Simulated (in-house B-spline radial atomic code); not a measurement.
Radial electron density of Db2+, [Rn] 5f14 6d2 7s1. Level of theory: scalar-relativistic (X2C) TPSS, spin-polarised, spherical fractional occupations, Fermi nucleus of rms radius 5.95995 fm; calculated with an all-electron radial atomic-structure program (B-spline basis).

One-electron X2C: radii and densities carry no picture-change correction, so inner-shell <1/r> comes out high (for 1s by about 2 % at Z = 33, 5 % at 54, 10 % at 75, 30 % at 118) and <r> low.

Columns: r (bohr), 4πr²n(r) (electrons per bohr), bar.

```
 0.00019    15.44 ###
 0.00024     20.1 ####
0.000302    25.72 #####
 0.00038    32.56 #######
0.000479     40.9 ########
0.000603    50.86 ###########
0.000759    62.65 #############
0.000955    76.36 ################
  0.0012    91.86 ###################
 0.00151    109.1 #######################
 0.00191    127.6 ##########################
  0.0024    145.4 ##############################
 0.00302    161.5 #################################
 0.00381    173.5 ####################################
 0.00479      179 #####################################
 0.00603    176.4 ####################################
 0.00759    165.9 ##################################
 0.00956    150.8 ###############################
   0.012    138.7 #############################
  0.0152    138.6 #############################
  0.0191    156.5 ################################
   0.024    187.2 #######################################
  0.0303    212.7 ############################################
  0.0381    211.6 ############################################
   0.048    185.5 ######################################
  0.0604    167.7 ###################################
   0.076    185.9 ######################################
  0.0957    211.6 ############################################
   0.121    190.7 #######################################
   0.152    146.3 ##############################
   0.191    145.1 ##############################
   0.241    161.4 #################################
   0.303    125.3 ##########################
   0.381    73.26 ###############
    0.48    60.58 #############
   0.604    59.92 ############
   0.761    45.13 #########
   0.958    29.15 ######
    1.21    18.12 ####
    1.52    10.06 ##
    1.91    4.736 #
    2.41     2.11 
    3.03   0.9366 
    3.82   0.3127 
    4.81  0.06591 
    6.05 0.007345 
    7.62 0.000339 
    9.59 5.829e-06
```

On this grid the curve has 4 maxima, near 0.00479, 0.0303, 0.0957, 0.241 bohr.

The 7s up radial function P(r) = rR(r), positive near the nucleus:

```json
{"r (bohr)": "0.00019", "P": "0.02692"}
{"r (bohr)": "0.000302", "P": "0.03468"}
{"r (bohr)": "0.000479", "P": "0.04357"}
{"r (bohr)": "0.000759", "P": "0.05356"}
{"r (bohr)": "0.0012", "P": "0.06403"}
{"r (bohr)": "0.00191", "P": "0.07357"}
{"r (bohr)": "0.00302", "P": "0.07853"}
{"r (bohr)": "0.00479", "P": "0.07309"}
{"r (bohr)": "0.00759", "P": "0.04887"}
{"r (bohr)": "0.0152", "P": "-0.03253"}
{"r (bohr)": "0.024", "P": "-0.08695"}
{"r (bohr)": "0.0381", "P": "-0.06972"}
{"r (bohr)": "0.0604", "P": "0.05541"}
{"r (bohr)": "0.0957", "P": "0.1194"}
{"r (bohr)": "0.152", "P": "-0.08302"}
{"r (bohr)": "0.241", "P": "-0.1201"}
{"r (bohr)": "0.381", "P": "0.2202"}
{"r (bohr)": "0.604", "P": "-0.03633"}
{"r (bohr)": "0.958", "P": "-0.3579"}
{"r (bohr)": "1.52", "P": "0.2351"}
{"r (bohr)": "2.41", "P": "0.7213"}
{"r (bohr)": "3.82", "P": "0.4134"}
{"r (bohr)": "6.05", "P": "0.06662"}
{"r (bohr)": "9.59", "P": "0.001811"}
```

Timing: the run behind this took 0.73 s of wall time on one thread (processor not recorded).
